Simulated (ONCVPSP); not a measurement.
PBE ONCV dataset for barium (Ba), scalar-relativistic all-electron reference.

ONCVPSP 4.0.1 input, shortened (lines: element, Z, core and valence counts, functional; n l f; lmax; l rc ep ncon nbas qcut; lloc lpopt rc5 dvloc0; l nproj debl; icmod fcfact rcfact), PBE, scalar-relativistic:

```
  Ba 56.00   11    1        4      upf
    1    0    2.00
    2    0    2.00
    2    1    6.00
    3    0    2.00
    3    1    6.00
    3    2   10.00
    4    0    2.00
    4    1    6.00
    4    2   10.00
    5    0    2.00
    5    1    6.00
    6    0    1.75
    2
    0    3.00    0.00    5    8    2.20
    1    3.20    0.11    4    7    2.90
    2    2.45    0.23    4    8    4.40
    4    3    2.10    0.00
    0    2    1.70
    1    2    3.80
    2    2    3.70
    0    0.00    0.00
```

All-electron outer shells of the reference configuration (PBE, scalar-relativistic, ld1.x):

```json
{"shell": "6s", "level (eV)": "-4.27", "outermost node (bohr)": "1.96", "outermost maximum (bohr)": "4.05"}
```

(1) Is a potential produced?

## Answers

(1) No. ONCVPSP 4.0.1 stopped with "optimize: ERROR ps0norm > uunorm, code will stop": the continuity conditions at rc already need more norm inside rc than the all-electron wave has, so norm conservation cannot be met. It happened in the s channel.

The ONCVPSP run behind this lasted 0.71 s of wall time on one thread (processor not recorded).
